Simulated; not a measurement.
This geometry of C2H7AlBrF (12 atoms, charge 0, multiplicity 1) is a first-order saddle point.

All numbers below come from an electronic-structure code, RKS PBE0-D4/def2-SVP.

```xyz
12
Properties=species:S:1:pos:R:3
Al 0.013 0.258 -0.127
F 0.008 0.073 1.660
C 1.762 -0.081 -0.901
H 1.927 -1.161 -1.055
H 1.866 0.404 -1.885
H 2.574 0.290 -0.257
C -1.750 0.003 -0.900
H -1.977 -1.069 -1.027
H -2.540 0.437 -0.267
H -1.824 0.469 -1.896
Br 0.076 2.724 0.836
H 0.042 1.410 1.705
```

Question: Which two structures does it join? (They come from a converged band through this point; their orientation in space is the band's.)

Answer: Bonds broken: Br11–H12. Bonds formed: F2–H12.

Initial state:

```xyz
12
Properties=species:S:1:pos:R:3
Al 0.009 0.076 -0.071
F 0.006 -0.101 1.638
C 1.751 -0.101 -0.917
H 1.966 -1.158 -1.153
H 1.804 0.457 -1.866
H 2.562 0.259 -0.265
C -1.743 -0.019 -0.909
H -2.041 -1.071 -1.066
H -2.523 0.450 -0.287
H -1.756 0.470 -1.897
Br 0.086 2.793 0.861
H 0.058 1.703 1.819
```

Final state:

```xyz
12
Properties=species:S:1:pos:R:3
Al 0.021 0.570 -0.273
F 0.013 0.096 1.707
C 1.751 -0.047 -0.912
H 1.792 -1.146 -0.993
H 1.957 0.357 -1.918
H 2.576 0.277 -0.258
C -1.740 0.041 -0.904
H -1.849 -1.057 -0.940
H -2.547 0.441 -0.269
H -1.915 0.415 -1.927
Br 0.081 2.768 0.646
H 0.038 1.040 1.929
```

Question: How far does it lie above each of them?

Answer: 0.040 eV above the first and 0.216 eV above the second. This is the barrier of this one path; another mechanism may lie lower. The orbitals stay closed-shell, which can raise the energy where a bond breaks towards radicals; this wasn't checked here.

The run took 3.8 min on 4 threads of Arm Neoverse V1 (shared host), peak memory 0.35 GiB.
